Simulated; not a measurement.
P2, charge +1, doublet, at a GFN2-xTB geometry (a state made from the parent by changing its charge; the spin is typed, not shown lowest).

Here is a job for the program.
Input:
```yaml
crystal:
  periodic: [false, false, false]
  atoms:
    - {symbol: P, position_ang: [-0.00000000, -0.00000000, -0.98489567]}
    - {symbol: P, position_ang: [0.00000000, 0.00000000, 0.98489567]}
basis:
  gaussian:
    orbitals: cc-pVDZ
hamiltonian:
  xc: r2scan
total_charge: 1
magnetization: {spin_polarized: true, initial_magnetization: 1}
accuracy: high
```

### Question
What does this run give for the total energy, <S^2>?

### Answer

total energy: -682.2550 Eh
<S^2>: 0.755
